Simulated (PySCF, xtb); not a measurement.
B(H)2(Cl)(OH2) (BClH4O), SMILES BCl.O (of its parts, which are bonded in the computed structure), neutral, multiplicity 1.

GFN2-xTB (xtb) at its own geometry gives an orbital gap of 8.55 eV and a dipole moment of 4.70 D.

The structure is a stationary point at B3LYP-D3(BJ)/def2-TZVP.

Q: What does HF/def2-TZVPD run with PySCF give? (Estimate from the structure and the level; the computed values follow.)

A: gap 11.86 eV (levels -11.02 and 0.84 eV), dipole 4.42 D.
